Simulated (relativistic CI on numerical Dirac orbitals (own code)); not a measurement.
## What each ingredient does to the levels of Cn⁵⁴⁺

Base calculation: Dirac-Coulomb-Breit CI, orbitals from a KLI potential per configuration, model QED (radiative potential, 1s self-energy scaled to tabulated hydrogen-like ionisation energies up to Z = 110 and extrapolated), unscaled Slater integrals.

CI space (outside the closed core [Ar] 3d10): 4s²4p⁶4d¹⁰4f¹², 4s²4p⁶4d⁹4f¹³, 4s²4p⁶4d¹⁰4f¹¹5s, 4s²4p⁶4d⁸4f¹⁴, 4s²4p⁶4d¹⁰4f¹⁰5s², 4s²4p⁵4d¹⁰4f¹³, 4s²4p⁶4d¹⁰4f¹¹5p, 4s²4p⁶4d¹⁰4f¹⁰5s5p, 4s²4p⁶4d⁹4f¹²5s, 4s²4p⁶4d¹⁰4f¹¹5d, 4s²4p⁶4d⁹4f¹¹5s², 4s²4p⁴4d¹⁰4f¹⁴, 4s²4p⁶4d⁸4f¹³5s, 4s²4p⁶4d¹⁰4f¹⁰5s5d, 4s²4p⁶4d¹⁰4f¹⁰5p², 4s4p⁶4d¹⁰4f¹³, 4s²4p⁶4d⁹4f¹²5p, 4s²4p⁶4d¹⁰4f¹¹5f, 4s²4p⁵4d⁹4f¹⁴, 4s²4p⁶4d¹⁰4f¹¹6s, 4s²4p⁶4d¹⁰4f¹¹5g, 4s²4p⁶4d⁸4f¹³5d, 4s²4p⁵4d¹⁰4f¹¹5s², 4s²4p⁵4d¹⁰4f¹²5s, 4p⁶4d¹⁰4f¹⁴, 4s²4p⁶4d¹⁰4f¹¹6d, 4s4p⁶4d⁹4f¹⁴, 4s²4p⁶4d¹⁰4f¹¹7s, 4s²4p⁴4d¹⁰4f¹³5s, 4s4p⁵4d¹⁰4f¹⁴, 4s²4p⁴4d¹⁰4f¹³5p, 4p⁶4d¹⁰4f¹³5s. Levels of other configurations are missing.

Variants: (1) one mean potential for all configurations. Shifts of the energy above 4s²4p⁶4d¹⁰4f¹² ³H6, in eV, for the lowest level and the first level of each name with at least 55 % of one term (blank where a level changes its place among those of its configuration and J or its character, or is not in the variant):

| Level | Base | Δ(1) |
| --- | --- | --- |
| 4s²4p⁶4d¹⁰4f¹² ³H6 | 0.000 | 0.000 |
| 4s²4p⁶4d¹⁰4f¹² ³F4 | 2.049 | +0.001 |
| 4s²4p⁶4d¹⁰4f¹² ³H5 | 37.315 | -0.033 |
| 4s²4p⁶4d¹⁰4f¹² ³F3 | 40.815 | -0.032 |
| 4s²4p⁶4d¹⁰4f¹² ³P2 | 48.156 | -0.032 |
| 4s²4p⁶4d¹⁰4f¹² ¹I6 | 49.656 | -0.033 |
| 4s²4p⁶4d¹⁰4f¹² ³P1 | 53.147 | -0.032 |
| 4s²4p⁶4d¹⁰4f¹² ³H4 | 77.052 | -0.066 |
| 4s²4p⁶4d¹⁰4f¹¹5s ⁵I°8 | 447.131 | -0.309 |
| 4s²4p⁶4d¹⁰4f¹¹5s ³D°3 | 465.665 | -0.378 |
| 4s²4p⁶4d¹⁰4f¹¹5s ⁵I°7 | 484.729 | -0.176 |
| 4s²4p⁶4d¹⁰4f¹¹5s ³P°0 | 498.837 | -0.243 |
| 4s²4p⁶4d¹⁰4f¹¹5s ³I°6 | 500.312 | -0.237 |
| 4s²4p⁶4d¹⁰4f¹¹5s ³L°9 | 501.894 | -0.239 |
| 4s²4p⁶4d¹⁰4f¹¹5s ⁵D°4 | 502.775 | -0.249 |
| 4s²4p⁶4d⁹4f¹³ ³H°6 | 511.919 | -0.043 |
| 4s²4p⁶4d⁹4f¹³ ³F°4 | 514.057 | -0.056 |

At this charge energies of transitions that change n are usually good to better than 1 %, and those within a shell (Δn = 0) to a few per cent.

Ionisation energy from the two ground configurations alone: base 3216.21 eV.

LS names give the leading component of a level, which can be under half, so a name can repeat, a term be missing and a line seem to break the LS rules.

Cost: of two timed runs behind this, the shorter needed 14 s of wall time and the longer 15 s, on one thread (processor not recorded).
